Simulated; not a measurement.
The erbium ion Er3+, configuration [Kr] 4d10 4f11 5s1 5p6 6s1 (not the ground configuration).

All-electron calculation, scalar-relativistic Kohn-Sham, PBEsol, spin-unpolarised, spherical densities, finite nucleus; Fermi nuclear charge, rms radius 5.2516 fm. Program: a radial shooting solver on a logarithmic mesh with Libxc functionals.

Energy parts (hartree):
| part | energy |
|---|---|
| total | -13076.9932 |
| kinetic | 14173.8093 |
| electron-nucleus | -32001.4766 |
| Hartree | 5022.6382 |
| exchange-correlation | -271.9641 |

Orbitals (lengths in bohr, moments of r in powers of bohr; <r^-3> diverges for s and p1/2; r(max) is where P^2 peaks):
orbital  occ.  eigenvalue (hartree)   r(max)  <r^-3>
1s          2             -2108.686  0.01287       -
2s          2             -355.5327  0.07326       -
2p          6             -314.7147  0.05957   14310
3s          2             -80.82846   0.2073       -
3p          6             -68.40813   0.2039    3083
3d         10             -52.83970   0.1664   409.3
4s          2             -17.14157   0.4739       -
4p          6             -13.05222   0.4953   697.8
4d         10              -7.56967   0.5115   77.93
4f         11              -1.56857   0.5053   11.44
5s          1              -3.24854    1.097       -
5p          6              -2.24516    1.239   99.69
6s          1              -0.95677    2.643       -

The highest occupied level is 6s at -26.035 eV. The density falls to 0.001 e/bohr^3 at r = 3.92 bohr. The electron density at the nucleus is 9.181e+05 e/bohr^3 (large components only). Summed over all electrons, <r^2> = 39.58 bohr^2, which gives a Langevin (diamagnetic) susceptibility term of -31.3 x 10^-6 cm^3/mol.

Run time: the calculation behind this needed 0.14 s on one thread (processor not recorded).
